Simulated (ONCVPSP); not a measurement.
## PBE ONCV dataset for lutetium, scalar-relativistic all-electron reference.

Lu, optimised norm-conserving Vanderbilt (ONCV), made with ONCVPSP 4.0.1 (PBE, scalar-relativistic). Core [Kr] 4d10, reference 4f14 5s2 5p6 5d1 6s2. Waves: 5s+6s: rc 1.95 bohr, ncon 4, nbas 8, qcut 5.6 1/bohr, 2 projectors; 5p: rc 1.40 bohr, ncon 4, nbas 9, qcut 6 1/bohr, 2 projectors, debl 2.8 Ha; 5d: rc 3.20 bohr, ncon 3, nbas 8, qcut 5.7 1/bohr, 2 projectors, debl 0.4 Ha; 4f: rc 1.10 bohr, ncon 3, nbas 8, qcut 13.4 1/bohr, 3 projectors, debl 2.6 Ha. Local part: polynomial inside 0.85 bohr (lpopt 5, dvloc0 1 Ha). Core correction: none.

All-electron outer shells of the reference configuration (PBE, scalar-relativistic, ld1.x):

```csv
shell,level (eV),outermost node (bohr),outermost maximum (bohr)
4d,-191.92,0.23,0.48
5s,-61.06,0.57,1.04
5p,-31.66,0.61,1.19
4f,-9.62,–,0.47
6s,-4.66,1.41,3.08
5d,-1.75,0.68,1.84
```

What the tests gave:

- Cutoffs needed: 86 Ha and 241 Ha (the cutoffs (Ha) at which the residual kinetic energy of the hardest occupied pseudo-wave falls to 1 and 0.1 mHa per electron)
- Ghost test: ghosts flagged at negative energy: s at -178.9 eV; GHOST(+) flagged for d at 120.1 eV, p at 135.4 eV; a true bound ghost makes a file unfit for plane-wave use
- Configuration tests: 1 of 4 tests not solved or not reliable

Generation and tests took about 6.6 s on one core of a shared server CPU.
